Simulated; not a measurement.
Species: hydrogen fluoride with 2 CH3OH, C$_{2}$H$_{9}$FO$_{2}$, net charge 0, singlet state. SMILES: OC.CO.F
Geometry from a B3LYP-D3(BJ)/def2-TZVP optimisation:
```xyz
14

F      0.9918    -1.6308    -0.4268
H      0.4530    -1.3170     0.3174
C      1.0924     2.0622    -1.0975
O      0.1473     0.9998    -0.9975
H      1.9457     1.9088    -0.4306
H      0.5787     2.9777    -0.8089
H      1.4546     2.1729    -2.1230
H      0.5852     0.1622    -1.2175
C     -1.8247    -0.8886     1.3485
O     -0.4731    -0.4433     1.2232
H     -2.4363    -0.1282     1.8388
H     -1.8140    -1.7846     1.9661
H     -2.2589    -1.1303     0.3749
H     -0.4338     0.3221     0.6117
```
Charge 0, spin multiplicity 1.

Quantity: atomisation energy (electronic, to ground-state atoms); the coupled-cluster value holds the core correlation from cc-pwCVTZ, in eV. Correlated levels leave the core frozen unless marked. UHF or UKS for open shells. Spin-orbit coupling is left out. Non-relativistic. Basis-set limits of correlation are two-point, X^-3; Hartree-Fock from the larger set.

Level to compare with: CCSD(T)/CBS(cc-pVTZ,cc-pVQZ) plus the core term, 51.62 eV. It is a level with limits of its own, and the differences hold the functionals' basis error too.

**Question.** Rank these functionals by how close they come to CCSD(T)/CBS(cc-pVTZ,cc-pVQZ), closest first: LC-wPBE/def2-TZVPD; BHLYP/def2-TZVPD; PBE/def2-TZVPD.

**Answer.** PBE/def2-TZVPD (GGA, 52.02 eV, difference 0.40), LC-wPBE/def2-TZVPD (range-separated hybrid, 50.88 eV, difference -0.74), BHLYP/def2-TZVPD (global hybrid, 49.29 eV, difference -2.33)
